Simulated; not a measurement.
The numbers below are computed, except where a source is named.
All-electron atom: Pt+ in [Xe] 4f14 5d9. Code: a radial shooting solver on a logarithmic mesh with Libxc functionals. Model: Dirac Kohn-Sham, PBEsol, spin-unpolarised, spherical densities, point nucleus; open shells fill j = l - 1/2 first.

Radial electron density D(r) = 4 pi r^2 rho(r):

```
   r/bohr * D(r) (the largest magnitude, 144, reaches the edge; | marks zero)
0.0007457 | *
0.0008612 |  *
0.0009946 |   *
 0.001149 |    *
 0.001326 |     *
 0.001532 |      *
 0.001783 |        *
  0.00206 |          *
 0.002379 |            *
 0.002747 |              *
 0.003173 |                 *
 0.003664 |                    *
 0.004231 |                        *
 0.004887 |                           *
 0.005644 |                               *
 0.006518 |                                   *
 0.007527 |                                      *
 0.008693 |                                        *
  0.01012 |                                          *
  0.01169 |                                          *
   0.0135 |                                          *
  0.01559 |                                        *
    0.018 |                                       *
  0.02079 |                                     *
  0.02401 |                                     *
  0.02773 |                                       *
  0.03203 |                                          *
  0.03699 |                                               *
  0.04271 |                                                   *
  0.04933 |                                                      *
  0.05697 |                                                      *
  0.06632 |                                                   *
   0.0766 |                                              *
  0.08846 |                                           *
   0.1022 |                                           *
    0.118 |                                              *
   0.1363 |                                                  *
   0.1574 |                                                  *
   0.1817 |                                            *
   0.2099 |                                    *
   0.2424 |                             *
   0.2799 |                           *
   0.3233 |                              *
   0.3734 |                                *
   0.4346 |                              *
    0.502 |                        *
   0.5797 |                 *
   0.6695 |            *
   0.7732 |         *
    0.893 |       *
    1.031 |      *
    1.191 |     *
    1.375 |   *
    1.588 |  *
    1.835 | *
    2.119 |*
    2.466 |*
    2.848 *
     3.29 *
    3.799 *
    4.388 *
    5.067 *
    5.852 *
```

D(r) has 4 maxima, at r = 0.0116, 0.0530, 0.146, 0.382 bohr, and minima at 0.0227, 0.0943, 0.271 bohr, inside which lie 2.02, 11.05, 29.99 electrons.

Timing: the calculation behind this took 0.24 s on one thread (processor not recorded).
